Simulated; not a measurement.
Species: C$_{3}$H$_{2}$F, charge -1, multiplicity 1. It need not be the lowest isomer of its formula. Whether it binds its extra electron was not tested at this geometry. 
Coordinates optimised at B3LYP-D3(BJ)/def2-TZVP:
```
C
C 1 1.3020
C 1 1.3280 2 170.22
H 3 1.0906 1 122.41 2 -90.08
H 3 1.0906 4 115.17 1 179.85
F 2 1.4359 1 115.05 3 180.00
```
Charge -1, spin multiplicity 1.

Basis-set convergence of Hartree-Fock and MP2 correlation energies (hartree) with the program. Valence correlation only, unless marked. No spin-orbit coupling. No relativistic terms. This anion needs diffuse functions, which these sets lack.

```csv
basis,functions,E(HF),"E(corr, MP2)"
cc-pVDZ,-,-214.07790,-0.57132
cc-pVTZ,148,(withheld),(withheld)
```

Problem. Some entries are withheld; supply them.

Solution. 
- cc-pVTZ, E(HF): -214.14835
- cc-pVTZ, E(corr, MP2): -0.72519
